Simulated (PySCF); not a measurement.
Geometries of 4 isomers of C2H7NSi, from PySCF 2.14.0, PBE0-D3(BJ)/def2-SVP geometry optimisation, gas phase. One conformer each, no zero-point energy, no frequencies.

Question: Which is lowest in electronic energy at this level?
A.
```xyz
11
angstrom
C     -1.723   -0.767    0.508
C     -1.108    0.273   -0.378
N      0.115    0.521   -0.574
Si     1.594   -0.165    0.038
H     -2.376   -1.426   -0.089
H     -0.972   -1.378    1.027
H     -2.373   -0.282    1.255
H     -1.852    0.895   -0.920
H      1.469   -1.309    1.007
H      2.340    0.933    0.718
H      2.379   -0.643   -1.138
```
B.
```xyz
11
angstrom
C     -2.005   -0.097    0.266
N     -0.601   -0.037    0.555
C      0.229    0.018   -0.403
Si     2.076    0.080    0.012
H     -2.431   -1.005    0.724
H     -2.511    0.756    0.748
H     -2.242   -0.093   -0.817
H     -0.121    0.021   -1.463
H      2.506   -1.223    0.604
H      2.345    1.177    0.987
H      2.865    0.323   -1.235
```
C.
```xyz
11
angstrom
C     -2.116   -0.007   -0.438
C     -1.024    0.075    0.332
Si     0.576   -0.797   -0.077
N      1.869    0.355   -0.109
H     -3.053    0.503   -0.185
H     -2.122   -0.594   -1.364
H     -1.075    0.682    1.246
H      0.951   -1.795    0.972
H      0.319   -1.551   -1.354
H      2.825    0.029   -0.020
H      1.819    1.145   -0.744
```
D.
```xyz
11
angstrom
C      2.139    0.353    0.373
N      1.098    0.615   -0.290
Si    -0.277   -0.469   -0.479
C     -1.810    0.398    0.152
H      2.960    1.092    0.448
H      2.320   -0.602    0.914
H     -0.403   -0.760   -1.938
H     -0.057   -1.763    0.257
H     -1.745    0.569    1.237
H     -2.709   -0.204   -0.049
H     -1.926    1.373   -0.345
```

Answer: C. That is `C=C[SiH2]N`, 2.8 kcal/mol below the next.

```csv
SMILES,atoms numbered as above,E (Eh),relative (kcal/mol),relative (kJ/mol),dipole (D)
C=C[SiH2]N,[CH2:1]=[CH:2][SiH2:3][NH2:4],-424.19349,0.0,0.0,1.15
C=N[SiH2]C,[CH2:1]=[N:2][SiH2:3][CH3:4],-424.18895,2.8,11.9,1.13
C/C=N\[SiH3],[CH3:1]/[CH:2]=[N:3]\[SiH3:4],-424.18242,6.9,29.1,2.15
C/N=C/[SiH3],[CH3:1]/[N:2]=[CH:3]/[SiH3:4],-424.15549,23.8,99.8,1.49
```

As drawn, the lowest has an N–H bond and a C=C bond outside aromatic rings, which the highest lacks; the highest has a C=N bond, which the lowest lacks.

Cost: 4 timed runs behind this (PBE0-D3(BJ)/def2-SVP geometry optimisation; inputs of 11 atoms) took 16 to 23 s of wall time each, on one thread of Arm Neoverse V1 (where recorded). Some hosts were shared, so the times are rough.
